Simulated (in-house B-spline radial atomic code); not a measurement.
Successive ionisation energies of einsteinium; each step leads to the configuration of the next row (after the last: [Rn] 5f6). Dirac energy differences include first-order Breit, QED and recoil terms. NIST's values go from ground level to ground level; the uncertainty of those that are theory runs from under 0.1 % in few-electron ions to several per cent in heavy many-electron ones. Computed with an all-electron radial atomic-structure program (B-spline basis): Dirac-Hartree-Fock, average of the configuration, finite nuclei.

```tsv
ion	configuration	ionisation energy (eV)	tabulated value (eV)	tabulated kind	computed minus tabulated (eV)	highest orbital	largest mean radius (bohr)
Es	[Rn] 5f11 7s2	5.26	6.3684	measured	-1.11	7s1/2	4.1843
Es+	[Rn] 5f11 7s1	11.38	12.2	semi-empirical	-0.82	7s1/2	3.7483
Es2+	[Rn] 5f11	22.60	22.7	semi-empirical	-0.10	5f7/2	1.6973
Es3+	[Rn] 5f10	38.55	38.8	semi-empirical	-0.25	5f7/2	1.6411
Es4+	[Rn] 5f9	55.80	54.1	tabulated theory	1.70	5f7/2	1.5896
Es5+	[Rn] 5f8	74.17	71	tabulated theory	3.17	5f7/2	1.543
Es6+	[Rn] 5f7	93.55	97	tabulated theory	-3.45	5f7/2	1.5007
```

**Question.** Where is the largest jump?

**Answer.** From Es to Es+, by a factor of 2.16 (5.26 to 11.383 eV); the highest orbital goes from 7s1/2 to 7s1/2.

Where a p, d or f electron is removed, the computed value is a mean over both j, so it misses the tabulated one by a part of the spin-orbit splitting; averaging over terms and missing correlation add to the gap, relatively most at low charge.

Cost: 8 timed runs behind this took 1.6 to 3.4 s of wall time each (median 1.9 s), on one thread (processor not recorded).
